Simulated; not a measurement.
A set of 12 reactions (hydrogenolysis), with CCSD(T)/CBS values in kJ/mol:

| reaction | ΔE |
| --- | --- |
| `N#C[SiH2][SiH2]Cl` + H₂ → `[SiH3][SiH2]Cl` + `C#N` | 17.2 |
| `C[O][GeH2][Br]` + H₂ → `[GeH3][Br]` + CH₃OH | 7.6 |
| `OCC1C[SiH2]1` + H₂ → `C1C[SiH2]1` + CH₃OH | -39.0 |
| `CC(=S)C(=N)F` + H₂ → `CC=S` + `N=CF` | -27.7 |
| `BC(C)C=O` + H₂ → `BCC=O` + CH₄ | -74.0 |
| `CC(C)CC(=O)CC(C)C` + H₂ → `CC(=O)CC(C)C` + `CCC` | -53.0 |
| `CB[Se]C` + H₂ → `B[Se]C` + CH₄ | -22.0 |
| `C=N[SiH](N)F` + H₂ → `C=N[SiH2]N` + H–F | 138.7 |
| `FC(F)=CC=C(F)F` + H₂ → `C=C(F)F` + `C=C(F)F` | -42.3 |
| `O[SiH2]N[SiH](F)F` + H₂ → `O[SiH2]N[SiH2]F` + H–F | 137.1 |
| `B[C](=C)[GaH][CH3]` + H₂ → `[CH3][GaH2]` + `BC=C` | -17.8 |
| `COC(=O)c1ccccc1` + H₂ → `O=Cc1ccccc1` + CH₃OH | 19.6 |

Calculated with an electronic-structure code (gas phase, PBE0-D4/def2-TZVP geometries, no zero-point term in ΔE). CCSD(T)/CBS adds triple-zeta CCSD(T) − MP2 to the extrapolated MP2 energy (def2 sets, frozen cores). This one scheme is used for every species. Functionals use def2-TZVPP. HSE06 is defined as in plane-wave codes. For Br, Ga, Ge, Se outer-core shells are correlated without core-valence functions, which leaves a few kJ/mol of doubt a bond. Scalar relativity is left out up to krypton. Each species was taken in one conformer, which may not be the lowest.

Problem. Give the mean, mean absolute and largest difference (level minus CCSD(T)/CBS, kJ/mol) for: revPBE-D4, r2SCANh-D4, r2SCAN0-D4, HSE06-D4, BHLYP-D4, B2PLYP, PBE-QIDH, PBE, revPBE, r2SCAN, r2SCANh, CCSD/def2-SVP, CCSD/def2-TZVPP, HF/def2-QZVPP. (An estimate is asked.)

Solution. The program gave:
```
          level   mean  mean absolute  largest
      revPBE-D4    7.4            9.3     18.2
     r2SCANh-D4    3.8            5.0     11.7
     r2SCAN0-D4    1.3            3.9      9.2
       HSE06-D4   -0.7            4.6     -8.3
       BHLYP-D4   -5.4            7.5    -17.7
         B2PLYP   -4.9            5.9    -15.8
       PBE-QIDH   -1.7            3.2     -7.6
            PBE   -2.6            5.9    -17.6
         revPBE   -8.2            8.8    -27.1
         r2SCAN    3.7            5.6     11.1
        r2SCANh    1.8            4.5    -10.9
  CCSD/def2-SVP   -7.5            9.7    -26.8
CCSD/def2-TZVPP   -6.2            6.2    -12.7
  HF/def2-QZVPP  -24.9           26.4    -59.7
```

The largest T1 diagnostic in the set is 0.016, for `CC=S` (customary mark 0.02).

CCSD(T)/CBS is a level of theory with its own doubt, and the functionals carry their triple-zeta basis error, so these figures describe this set and don't rank the functionals.

Wall-clock times of runs on species here (2 to 28 atoms): revPBE-D4/def2-TZVPP single point (32 runs), 0.1 to 10 s each on 2 to 4 threads, plus one NVIDIA H100 GPU for 4 of the runs; CCSD(T)/def2-SVP single point (32 runs), 0.1 to 22 s each on 2 to 4 threads, plus one NVIDIA H100 GPU for 4 of the runs; CCSD(T)/def2-QZVPP single point (7 runs), 0.15 s to 5.7 min each on 2 threads, plus one NVIDIA H100 GPU for one of the runs; PBE0-D4/def2-TZVP vibrational analysis (28 runs), 0.15 s to 3.7 min each on 2 to 4 threads. They ran on various AMD EPYC, Arm Neoverse and Intel Xeon processors (where recorded). Some hosts and some GPUs were shared with other jobs. The program was a development build.
